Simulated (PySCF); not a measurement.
B3LYP has the VWN-RPA correlation part, as in Gaussian. 

These are B3LYP-D3(BJ)/def2-TZVP in PySCF values and carry that method's errors.

```python
import json, numpy as np
from pyscf import gto, dft
from fastk import lowrank_exchange
atoms = """
F     -0.713896    -1.030616    -0.086392
C      0.007795     0.006276     0.300002
F     -0.527729     1.143490    -0.106648
F      1.261913    -0.104477    -0.100458
"""
def scf(charge, spin, dm0=None):
    mol = gto.M(atom=atoms, basis='def2-tzvp', ecp={}, charge=charge, spin=spin, verbose=4, max_memory=5040)
    mf = dft.KS(mol, xc='b3lyp').density_fit(auxbasis="def2-universal-jkfit")
    mf.disp = 'd3bj'
    mf.grids.level = 3
    mf.conv_tol = 1e-8
    mf.max_cycle = 60
    mf.kernel(dm0)
    if not mf.converged:
        mf = mf.newton().run(mf.mo_coeff, mf.mo_occ).undo_soscf()
    return mf
mf = scf(0, 1)
lowrank_exchange(mf)  # same exchange matrices as the stock routine, built faster for response steps
mo, _, stable, _ = mf.stability(return_status=True)
if not stable:
    mf.kernel(mf.make_rdm1(mo, mf.mo_occ))
e, occ = np.ravel(mf.mo_energy), np.ravel(mf.mo_occ)
ev = 27.211386245988
occupied, empty = np.sort(e[occ > 0]) * ev, np.sort(e[occ == 0]) * ev
print("highest occupied levels (eV):", np.round(occupied[-6:], 3))
print("lowest empty levels (eV):", np.round(empty[:6], 3))
res = dict(converged=bool(mf.converged), energy=mf.e_tot, dispersion=float(mf.get_dispersion()) if mf.do_disp() else 0.0, nlc=bool(mf.do_nlc()), nao=mf.mol.nao, cycles=mf.cycles,
           occupied=occupied[-8:].tolist(), empty=empty[:8].tolist(), dipole=mf.dip_moment().tolist(), s2=float(mf.spin_square()[0]),
           mulliken=mf.mulliken_pop(verbose=3)[1].tolist(), meta_lowdin=mf.mulliken_meta(verbose=3)[1].tolist())
res["spin_pop"] = mf.mulliken_spin_pop(verbose=3)[1].tolist()
json.dump(res, open("result.json", "w"))
```

Output (fastk is a local helper that only speeds up exchange builds; the second block of atomic charges is the meta-Löwdin one):

```
nuclear repulsion = 123.820281716844
number of shells = 44
number of NR pGTOs = 184
number of NR cGTOs = 124
basis = def2-tzvp
ecp = {}

******** <class 'pyscf.df.df_jk.DFUKS'> ********
method = DFUKS
initial guess = minao
damping factor = 0
level_shift factor = 0
DIIS = <class 'pyscf.scf.diis.CDIIS'>
diis_start_cycle = 1
diis_space = 8
diis_damp = 0
SCF conv_tol = 1e-08
SCF conv_tol_grad = None
SCF max_cycles = 60
direct_scf = False
number electrons alpha = 17  beta = 16
XC library pyscf.dft.libxc version 7.1.2
    S. Lehtola, C. Steigemann, M. J. T. Oliveira, and M. A. L. Marques,  SoftwareX 7, 1–5 (2018)
XC functionals = b3lyp
    P. J. Stephens, F. J. Devlin, C. F. Chabalowski, and M. J. Frisch,  J. Phys. Chem. 98, 11623 (1994)
radial grids:
    Treutler-Ahlrichs [JCP 102, 346 (1995); DOI:10.1063/1.469408] (M4) radial grids

becke partition: Becke, JCP 88, 2547 (1988); DOI:10.1063/1.454033
grids dens level: 3
symmetrized grids: False
small_rho_cutoff = 0
tot grids = 56904
******** <class 'pyscf.df.df.DF'> ********
auxbasis = def2-universal-jkfit
Calc dispersion correction with DFTD3.
Parameters: xc=b3lyp, version=d3bj, atm=False
init E= -338.260131324078
  alpha nocc = 17  HOMO = -0.163819856866866  LUMO = 0.0973733437243638
  beta  nocc = 16  HOMO = -0.473345182037562  LUMO = -0.163819856866869

WARN: HOMO -0.163819856866866 >= LUMO -0.163819856866869

cycle= 1 E= -337.599272763755  delta_E= 0.661  |g|= 0.607  |ddm|= 1.41
  alpha nocc = 17  HOMO = -0.319060777708088  LUMO = 0.0777984993519745
  beta  nocc = 16  HOMO = -0.387910421542259  LUMO = -0.183236737080357
  HOMO = -0.319060777708  LUMO = -0.18323673708  gap/eV = 3.69596
cycle= 2 E= -337.404704693354  delta_E= 0.195  |g|= 1.03  |ddm|= 0.78
  alpha nocc = 17  HOMO = -0.281765808674564  LUMO = 0.0953449366579342
  beta  nocc = 16  HOMO = -0.455325413958365  LUMO = -0.122124976726468
  HOMO = -0.281765808675  LUMO = -0.122124976726  gap/eV = 4.34405
cycle= 3 E= -337.718290652524  delta_E= -0.314  |g|= 0.0328  |ddm|= 0.408
  alpha nocc = 17  HOMO = -0.278814178921593  LUMO = 0.104637878643313
  beta  nocc = 16  HOMO = -0.443824385967344  LUMO = -0.109849386333281
  HOMO = -0.278814178922  LUMO = -0.109849386333  gap/eV = 4.59777
cycle= 4 E= -337.718648909261  delta_E= -0.000358  |g|= 0.0152  |ddm|= 0.0321
  alpha nocc = 17  HOMO = -0.283602355987661  LUMO = 0.102875456807308
  beta  nocc = 16  HOMO = -0.447108356627471  LUMO = -0.111433481629703
  HOMO = -0.283602355988  LUMO = -0.11143348163  gap/eV = 4.68495
cycle= 5 E= -337.718734283681  delta_E= -8.54e-05  |g|= 0.0026  |ddm|= 0.0193
  alpha nocc = 17  HOMO = -0.282960633439611  LUMO = 0.103243881754807
  beta  nocc = 16  HOMO = -0.446540587224663  LUMO = -0.109976109551585
  HOMO = -0.28296063344  LUMO = -0.109976109552  gap/eV = 4.70715
cycle= 6 E= -337.718738765899  delta_E= -4.48e-06  |g|= 0.000842  |ddm|= 0.00301
  alpha nocc = 17  HOMO = -0.283264795936471  LUMO = 0.103296760789608
  beta  nocc = 16  HOMO = -0.4465556426534  LUMO = -0.11005220805032
  HOMO = -0.283264795936  LUMO = -0.11005220805  gap/eV = 4.71335
cycle= 7 E= -337.71873925367  delta_E= -4.88e-07  |g|= 0.000182  |ddm|= 0.00152
  alpha nocc = 17  HOMO = -0.283260594003284  LUMO = 0.103302673534504
  beta  nocc = 16  HOMO = -0.446541180192069  LUMO = -0.110043367285396
  HOMO = -0.283260594003  LUMO = -0.110043367285  gap/eV = 4.71348
cycle= 8 E= -337.718739273655  delta_E= -2e-08  |g|= 0.000125  |ddm|= 0.000208
  alpha nocc = 17  HOMO = -0.283256265658636  LUMO = 0.103306145975903
  beta  nocc = 16  HOMO = -0.446540803820291  LUMO = -0.110040730299939
  HOMO = -0.283256265659  LUMO = -0.1100407303  gap/eV = 4.71343
cycle= 9 E= -337.718739277569  delta_E= -3.91e-09  |g|= 6.87e-05  |ddm|= 8.02e-05
  alpha nocc = 17  HOMO = -0.283254397212719  LUMO = 0.103307091943005
  beta  nocc = 16  HOMO = -0.446545404119153  LUMO = -0.110040193042675
  HOMO = -0.283254397213  LUMO = -0.110040193043  gap/eV = 4.71340
Extra cycle  E= -337.718739275439  delta_E= 2.13e-09  |g|= 0.000113  |ddm|= 7.15e-05
converged SCF energy = -337.718739275439  <S^2> = 0.75173119  2S+1 = 2.0017304
uhf_internal: lowest eigs of H = [0.52661587 0.57152536 0.57154215]
<class 'pyscf.df.df_jk.DFUKS'> wavefunction is stable in the internal stability analysis
highest occupied levels (eV): [-12.933 -12.686 -12.684 -12.235 -12.151  -7.708]
lowest empty levels (eV): [-2.994  2.551  2.811  3.325  3.327  3.691]
Calc dispersion correction with DFTD3.
Parameters: xc=b3lyp, version=d3bj, atm=False
Dipole moment(X, Y, Z, Debye):  0.00036,  0.00199,  0.26232
 ** Mulliken atomic charges   ( Nelec_alpha | Nelec_beta ) **
charge of  0F =     -0.14332  (     4.59874      4.54457 )
charge of  1C =      0.43001  (     3.20374      2.36624 )
charge of  2F =     -0.14334  (     4.59875      4.54459 )
charge of  3F =     -0.14336  (     4.59876      4.54460 )
 ** Mulliken pop alpha/beta on meta-lowdin orthogonal AOs **
 ** Mulliken atomic charges   ( Nelec_alpha | Nelec_beta ) **
charge of  0F =     -0.22585  (     4.65012      4.57573 )
charge of  1C =      0.67760  (     3.04964      2.27276 )
charge of  2F =     -0.22587  (     4.65012      4.57575 )
charge of  3F =     -0.22587  (     4.65012      4.57575 )
 ** Mulliken Spin Density (per atom)  **
spin density of  0 F =      0.05417
spin density of  1 C =      0.83750
spin density of  2 F =      0.05416
spin density of  3 F =      0.05417
```

Cost: about 70 core-seconds (a rough figure).
